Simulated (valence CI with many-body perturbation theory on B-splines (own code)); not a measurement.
**Th⁵⁷⁺: what the settings do**

Calculated by relativistic CI+MBPT: five valence electrons over a frozen Dirac-Fock core [Ar] 3d10, radial functions for each j: 6 s, 6 p, 5 d, 3 f, 1 g, with the one-electron correlation potential Σ1, the two-electron term Σ2, the three-electron term Σ3, Breit, model QED; selected CI, second order for the rest, scaled by the run's own slope (own B-spline code, finite nucleus).

No measured spectrum was set against this ion. As an estimate, large intervals hold to a few tenths of a per cent, small ones and those within an open d or f shell to about a per cent. Among the levels kept, up to 390 cm⁻¹ of a level comes from second order outside the variational space, and about a tenth of that is noise between levels of different J, which matters for small intervals.

The reference run has the lowest level (4s^2 4p1/2^2 4p3/2) J=3/2 and an ionisation energy of 3595.54 eV. Its largest variational space holds 9997 state functions.

Levels are named by their leading jj configuration (3d3/2^4 stands for four electrons in 3d with j = 3/2), which in mixed levels can hold well under half, so a name can repeat and another be missing. Letters in brackets count levels of one name in rising energy.

Changed runs:
A. three-electron term on → off; shift of the energy in Σ1 (hartree) 0 → -64.067
B. shift of the energy in Σ1 (hartree) 0 → -64.067
C. highest l in the core sums 6 → 4
D. box radius (bohr) 1.976 → 0.39 (bad on purpose)

Excitation energies of the reference run in cm⁻¹, and shifts in cm⁻¹:

| Level | Reference | A | B | C |
| --- | --- | --- | --- | --- |
| (4s^2 4p1/2^2 4d3/2) J=3/2 | 1714540 | +180 | +439 | -160 |
| (4s^2 4p1/2 4p3/2^2) J=3/2 | 2145390 | -865 | -620 | +121 |
| (4s^2 4p1/2 4p3/2^2) J=5/2 | 2202420 | -693 | -622 | +116 |
| (4s^2 4p1/2^2 4d5/2) J=5/2 | 2248440 | -50 | +89 | -155 |
| (4s^2 4p1/2 4p3/2^2) J=1/2 | 2276410 | -493 | -625 | +112 |
| (4s 4p1/2^2 4p3/2^2) J=5/2 | 3298380 | -881 | -271 | -27 |
| (4s 4p1/2^2 4p3/2^2) J=1/2 | 3462020 | -550 | -278 | -38 |
| (4s 4p1/2^2 4p3/2^2) J=3/2 | 3477870 | -638 | -273 | -31 |
| (4s^2 4p1/2 4p3/2 4d3/2) J=5/2 [a] | 3848530 | -769 | -181 | -40 |
| (4s^2 4p1/2 4p3/2 4d3/2) J=3/2 [a] | 3857190 | -754 | -183 | -60 |
| (4s^2 4p1/2 4p3/2 4d3/2) J=1/2 [a] | 3857730 | -796 | -184 | -83 |
| (4s^2 4p1/2 4p3/2 4d3/2) J=7/2 | 3908530 | -574 | -186 | -37 |
| Ionisation energy (eV) | 3595.54 | -0.16 | -0.54 | +0.07 |

Run D: It gave no result. The program said: "need at least one array to concatenate".

Timing: 5 timed runs behind this (1 unconverged or failed) lasted 11 to 42 s of wall time each (median 32 s), on one thread of Intel Xeon Platinum 8488C (Sapphire Rapids). The hosts were shared with other jobs, which can slow a run.
